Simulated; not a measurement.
`c1ccc2occc2c1` → 8 C• + 6 H• + O•  (atomization)

Gas-phase electronic energies from the program, PBE0-D4/def2-TZVP geometries. CCSD(T)/CBS is the MP2 limit (def2-TZVPP, def2-QZVPP) plus CCSD(T) − MP2 in def2-TZVPP, frozen cores. This one scheme is used for every species, atoms too. For atomizations the MP2-based limit and the directly extrapolated one differ by several kJ/mol either way, and by 10 to 25 for some Ge, Se and Sn compounds, so smaller differences from it don't rank the levels. Functionals use def2-TZVPP. No spin–orbit coupling; open shells (•) take unrestricted orbitals. Spin–orbit coupling would lower the free atoms: a little for C, O.

```
             level  ΔE (kJ/mol)
         r2SCAN-D4       7584.1
            B97M-V       7548.8
               PBE       7799.8
       HF/def2-SVP       5580.6
     CCSD/def2-SVP       7101.1
SCS-MP2/def2-TZVPP       7414.9
     HF/def2-QZVPP       5451.2
      HF/CBS(def2)       5452.3
```

What does CCSD(T)/CBS give? (An estimate is asked.)

The calculation gave: +7477.6 kJ/mol. The listed levels differ from it by 106.5, 71.2, 322.2, -1897.0, -376.5, -62.7, -2026.4, -2025.3 kJ/mol.

Largest T1 diagnostic among the species: 0.012.

At CCSD(T), def2-SVP lies −255.5 kJ/mol from the extrapolated value and def2-TZVPP −182.4 kJ/mol: correlation converges slowly with the basis, and small sets miss more of it in the bonded molecule than in its fragments. In def2-TZVPP, CCSD(T) changes the Hartree–Fock value by +1850.8 kJ/mol (the triples alone add +161.5 kJ/mol) and MP2 changes it by +2116.5 kJ/mol; breaking electron pairs costs correlation energy, which Hartree–Fock lacks.

Wall-clock times of runs on species here (15 atoms): PBE0-D4/def2-TZVPP single point, 3.9 s; B97M-V/def2-TZVPP single point, 6 s; CCSD(T)/def2-SVP single point, 7.5 s; MP2/def2-QZVPP single point, 8 s; PBE0-D4/def2-TZVP relaxation, 28 s; PBE0-D4/def2-TZVP vibrational analysis, 3.5 min. They ran on one NVIDIA H100 GPU, with 2 threads of AMD EPYC 7R13. The hosts and some GPUs were shared with other jobs. The program was a development build.
